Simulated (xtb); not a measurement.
xtb input (GFN1-xTB):

```bash
xtb mol.xyz --gfn 1 --sp --chrg 0 --uhf 1
```
mol.xyz:
```
6

O     -1.18193909     0.12419927     0.04166053
C      0.00451258    -0.48234218    -0.21664706
O      1.07859303     0.30309383     0.15369257
H     -1.09182934     1.06589480    -0.15697551
H      0.00945295    -1.51938819     0.11899586
H      1.88206938    -0.07079834    -0.22496291
```

End of the output:

```
         :::::::::::::::::::::::::::::::::::::::::::::::::::::
         ::                     SUMMARY                     ::
         :::::::::::::::::::::::::::::::::::::::::::::::::::::
         :: total energy             -13.049887903691 Eh    ::
         :: gradient norm              0.011964837926 Eh/a0 ::
         :: HOMO-LUMO gap              5.174819847035 eV    ::
         ::.................................................::
         :: SCC energy               -13.123599681458 Eh    ::
         :: -> electrostatic           0.072409967374 Eh    ::
         :: repulsion energy           0.074608814979 Eh    ::
         :: dispersion energy         -0.000897037212 Eh    ::
         :: halogen bond corr.         0.000000000000 Eh    ::
         :: add. restraining           0.000000000000 Eh    ::
         :: total charge              -0.000000000000 e     ::
         :::::::::::::::::::::::::::::::::::::::::::::::::::::

           -------------------------------------------------
          |                Property Printout                |
           -------------------------------------------------

    * Orbital Energies and Occupations

         #    Occupation            Energy/Eh            Energy/eV
      -------------------------------------------------------------
         1        2.0000           -0.7949767             -21.6324
         2        2.0000           -0.7889686             -21.4689
         3        2.0000           -0.6722328             -18.2924
         4        2.0000           -0.6432444             -17.5036
         5        2.0000           -0.6015736             -16.3697
         6        2.0000           -0.5913110             -16.0904
         7        2.0000           -0.5417841             -14.7427
         8        2.0000           -0.5339260             -14.5289
         9        2.0000           -0.5014803             -13.6460
        10        1.0000           -0.3150193              -8.5721 (HOMO)
        11                         -0.1248482              -3.3973 (LUMO)
        12                         -0.1062766              -2.8919
        13                         -0.0885238              -2.4089
        14                          0.1717209               4.6728
        15                          0.2169404               5.9032
        16                          0.3077591               8.3746
        17                          0.3767740              10.2525
        18                          0.4018568              10.9351
Note: The following floating-point exceptions are signalling: IEEE_DENORMAL
normal termination of xtb
      -------------------------------------------------------------
                  HL-Gap            0.1901711 Eh            5.1748 eV
             Fermi-level           -0.3140918 Eh           -8.5469 eV

  Mulliken/CM5 charges         n(s)   n(p)   n(d)
     1O    -0.50975 -0.71218   1.691  4.819  0.000
     2C     0.32762  0.31657   1.001  2.671  0.000
     3O    -0.53498 -0.73986   1.696  4.839  0.000
     4H     0.35723  0.53384   0.643  0.000  0.000
     5H     0.01794  0.08714   0.982  0.000  0.000
     6H     0.34194  0.51449   0.658  0.000  0.000

Wiberg/Mayer (AO) data.
largest (>0.10) Wiberg bond orders for each atom

 ---------------------------------------------------------------------------
     #   Z sym  total        # sym  WBO       # sym  WBO       # sym  WBO
 ---------------------------------------------------------------------------
     1   8 O    2.060 --     2 C    1.134     4 H    0.858
     2   6 C    3.213 --     1 O    1.134     3 O    1.070     5 H    0.981
     3   8 O    2.017 --     2 C    1.070     6 H    0.871
     4   1 H    0.893 --     1 O    0.858
     5   1 H    1.022 --     2 C    0.981
     6   1 H    0.906 --     3 O    0.871
 ---------------------------------------------------------------------------

Topologies differ in total number of bonds
Writing topology from bond orders to xtbtopo.mol

 dipole moment from electron density (au)
     X       Y       Z
   0.8147  -0.0243  -0.5647  total (Debye):    2.520

           -------------------------------------------------
          | TOTAL ENERGY              -13.049887903691 Eh   |
          | GRADIENT NORM               0.011964837926 Eh/α |
          | HOMO-LUMO GAP               5.174819847035 eV   |
           -------------------------------------------------

------------------------------------------------------------------------
------------------------------------------------------------------------
 total:
 SCF:
```
